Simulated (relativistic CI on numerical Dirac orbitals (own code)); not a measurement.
**Sensitivity of the levels of Bk33+ to α and to the nuclear radius**

These numbers are calculated, not measured: Dirac-Coulomb-Breit CI, separate exchange-only KLI orbitals for each configuration, derivatives by finite differences, unscaled Slater integrals, QED left out (own radial code, finite nucleus).

CI space (outside the closed core [Kr] 4d10 4f14): 5s2 5p2, 5s 5p3, 5s2 5p 5d, 5p4, 5s2 5d2, 5s 5p2 5d, 5s2 5p 5f, 5p2 5d2. Levels of other configurations are missing.

With x = (α/α₀)² − 1 an excitation energy changes as ω = ω₀ + qx; K = 2q/ω₀ is the relative enhancement. Terms are leading LS components, so labels can repeat. The field-shift factor is F = δν/δ⟨r²⟩ for the transition from the lowest level.

Lowest level 5s2 5p2 3P_0.

| Level | ω₀ (cm⁻¹) | q (cm⁻¹) | K | F (GHz/fm²) |
| --- | --- | --- | --- | --- |
| 5s2 5p2 3P_1 | 779131 | 1.189e+06 | 3.05 | -827 |
| 5s2 5p2 1D_2 | 803256 | 1.187e+06 | 2.96 | -826 |
| 5s 5p3 3P°_2 | 1413715 | 1.359e+06 | 1.92 | -6080 |
| 5s 5p3 3D°_1 | 1502767 | 1.349e+06 | 1.8 | -5910 |
| 5s2 5p2 3P_2 | 1601780 | 2.379e+06 | 2.97 | -1680 |
| 5s2 5p2 1S_0 | 1655311 | 2.379e+06 | 2.87 | -1680 |
| 5s2 5p 5d 3F°_2 | 1764361 | 1.24e+06 | 1.41 | -781 |
| 5s2 5p 5d 3D°_1 | 1867368 | 1.23e+06 | 1.32 | -962 |
| 5s2 5p 5d 3P°_2 | 1960586 | 1.447e+06 | 1.48 | -1120 |
| 5s2 5p 5d 3F°_3 | 1964776 | 1.42e+06 | 1.45 | -888 |
| 5s 5p3 3D°_2 | 2177198 | 2.472e+06 | 2.27 | -6600 |
| 5s 5p3 3D°_3 | 2229612 | 2.509e+06 | 2.25 | -6670 |
| 5s 5p3 3P°_0 | 2258712 | 2.527e+06 | 2.24 | -6760 |
| 5s 5p3 3P°_1 | 2307163 | 2.539e+06 | 2.2 | -6770 |
| 5s 5p3 1D°_2 | 2318246 | 2.512e+06 | 2.17 | -6560 |
| 5s 5p3 3S°_1 | 2325328 | 2.513e+06 | 2.16 | -6800 |
| 5s 5p2 5d 3D_1 | 2391372 | 1.423e+06 | 1.19 | -6130 |
| 5s 5p2 5d 3D_2 | 2410763 | 1.426e+06 | 1.18 | -6130 |
| 5s 5p2 5d 3D_3 | 2575040 | 1.58e+06 | 1.23 | -6080 |
| 5s 5p2 5d 3F_2 | 2617623 | 1.59e+06 | 1.22 | -6230 |
| 5s2 5p 5d 3D°_2 | 2638952 | 2.422e+06 | 1.84 | -1850 |
| 5s2 5p 5d 3P°_1 | 2649000 | 2.434e+06 | 1.84 | -1750 |
| 5s2 5p 5d 3P°_0 | 2649263 | 2.422e+06 | 1.83 | -1720 |

At this charge energies of transitions that change n are usually good to better than 1 %, and those within a shell (Δn = 0) to a few per cent.
